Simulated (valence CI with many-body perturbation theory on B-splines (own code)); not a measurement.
Values are calculated unless marked as measured or tabulated.
## Rf53+: magnetic and hyperfine properties of the levels

Method: relativistic CI+MBPT: five valence electrons over a frozen Dirac-Fock core [Kr] 4d10, radial functions for each j: 7 s, 7 p, 7 d, 7 f, 4 g, 2 h, with the one-electron correlation potential Σ1 (screened to all orders), the two-electron term Σ2, the three-electron term Σ3, Breit, model QED; selected single and double excitations, second order for the rest, scaled by the run's own slope (own B-spline code, finite nucleus).

No measured spectrum was set against this ion. As an estimate, large intervals hold to a few tenths of a per cent, small ones and those within an open d or f shell to about a per cent. Among the levels kept, up to 480 cm⁻¹ of a level comes from second order outside the variational space, and about a tenth of that is noise between levels of different J, which matters for small intervals. Only levels of the ground parity were solved; by the run's estimate the other parity begins above the list, which can be wrong where configurations are misplaced. The start configuration was taken from a lighter ion of the sequence.

A/g_I is the dipole constant over the nuclear g factor μ/I (μ in nuclear magnetons, uniformly magnetised nucleus), B/Q the quadrupole constant per barn. Both hold the static response of the core; the bare values leave it out. Large factors of s and p1/2 electrons are usually good to 5 to 10 %; those of open d and f shells near neutrality can be off by tens of per cent, and small factors of p3/2, d and f electrons come from cancelling terms and can be off by a factor of two or in sign, in half-filled shells by more. B is blank for J = 1/2, where it vanishes, and for nearly pure S terms. Energies count from the lowest level.

Levels are named by their leading jj configuration (3d3/2^4 stands for four electrons in 3d with j = 3/2), which in mixed levels can hold well under half, so a name can repeat and another be missing. Letters in brackets count levels of one name in rising energy.

```
                       Level  E (cm⁻¹)       g  A/g_I (MHz)  A/g_I bare  B/Q (MHz/b)  B/Q bare
             (4f5/2^5) J=5/2         0   0.763        21800       21100       -22300    -20300
   (4f5/2^4 4f7/2) J=7/2 [a]    191180   0.978        14800       15000       -18500    -16900
   (4f5/2^4 4f7/2) J=5/2 [a]    204050   0.907        17800       17700       -13300    -11900
   (4f5/2^4 4f7/2) J=3/2 [a]    212000   0.833        21200       21000        -6680     -5880
       (4f5/2^4 4f7/2) J=1/2    229990  -0.036        48900       44800                       
      (4f5/2^4 4f7/2) J=15/2    236820   0.987        15600       16000         5440      4360
   (4f5/2^4 4f7/2) J=9/2 [a]    245150   1.000        14800       15300        -7900     -7330
  (4f5/2^4 4f7/2) J=11/2 [a]    258100   0.995        15300       15700         -843      -978
      (4f5/2^4 4f7/2) J=13/2    264050   0.987        15600       16000        -1200     -1420
   (4f5/2^4 4f7/2) J=7/2 [b]    279510   1.055        13300       14000         1470      1270
   (4f5/2^4 4f7/2) J=9/2 [b]    303640   1.062        13500       14300        15300     13700
   (4f5/2^4 4f7/2) J=5/2 [b]    321500   1.227         8280        9830         3730      3210
  (4f5/2^4 4f7/2) J=11/2 [b]    333220   1.088        13100       14000        29400     26300
   (4f5/2^4 4f7/2) J=3/2 [b]    342880   1.474         -512        2040        12700     11400
 (4f5/2^3 4f7/2^2) J=9/2 [a]    414760   1.036        12600       13000       -14600    -13300
 (4f5/2^3 4f7/2^2) J=5/2 [a]    424630   0.914        17800       17900       -14900    -13400
(4f5/2^3 4f7/2^2) J=15/2 [a]    433240   1.052        13500       14200        -3210     -3320
 (4f5/2^3 4f7/2^2) J=7/2 [a]    436660   1.165         9730       10900        16500     14700
 (4f5/2^3 4f7/2^2) J=3/2 [a]    437090   0.767        21900       21200          366       230
(4f5/2^3 4f7/2^2) J=11/2 [a]    438100   1.043        13100       13600       -10100     -9250
 (4f5/2^3 4f7/2^2) J=7/2 [b]    438170   1.137        10100       11000        15000     13400
     (4f5/2^3 4f7/2^2) J=1/2    441320   0.187        46100       43800                       
(4f5/2^3 4f7/2^2) J=13/2 [a]    445240   1.045        13400       14100        -7280     -6790
(4f5/2^3 4f7/2^2) J=17/2 [a]    450150   1.016        14300       14700        13900     12200
 (4f5/2^3 4f7/2^2) J=5/2 [b]    463440   1.157         8530        9440         1570      1490
 (4f5/2^3 4f7/2^2) J=7/2 [c]    468640   0.981        16200       16600        -2240     -2040
 (4f5/2^3 4f7/2^2) J=9/2 [b]    472770   1.079        12000       12700        12500     11100
(4f5/2^3 4f7/2^2) J=15/2 [b]    479310   1.002        14700       15100         2660      2360
    (4f5/2^3 4f7/2^2) J=19/2    481770   1.024        14200       14800        21500     19100
    (4f5/2^3 4f7/2^2) J=21/2    482490   1.026        14300       14900        28600     25400
 (4f5/2^3 4f7/2^2) J=3/2 [b]    483090   1.581        -7400       -4950         9190      8200
 (4f5/2^3 4f7/2^2) J=9/2 [c]    483370   1.034        13800       14400         -812      -784
(4f5/2^3 4f7/2^2) J=17/2 [b]    488830   0.996        15200       15700         -291      -250
(4f5/2^3 4f7/2^2) J=11/2 [b]    489500   1.008        14900       15400        -1540     -1470
(4f5/2^3 4f7/2^2) J=13/2 [b]    490640   1.000        15400       15900         -169      -184
(4f5/2^3 4f7/2^2) J=13/2 [c]    496340   1.011        14400       14800          648       579
(4f5/2^3 4f7/2^2) J=11/2 [c]    505620   1.120        10800       11800        25100     22500
 (4f5/2^3 4f7/2^2) J=9/2 [d]    505670   1.046        13900       14600         2080      1800
 (4f5/2^3 4f7/2^2) J=5/2 [c]    509910   0.846        20300       20100        10600      9430
(4f5/2^3 4f7/2^2) J=15/2 [c]    521540   1.063        13000       13700         8490      7270
```

The run behind this took 7.2 min on one thread of Intel Xeon at 2.3 GHz. The host was shared with other jobs.
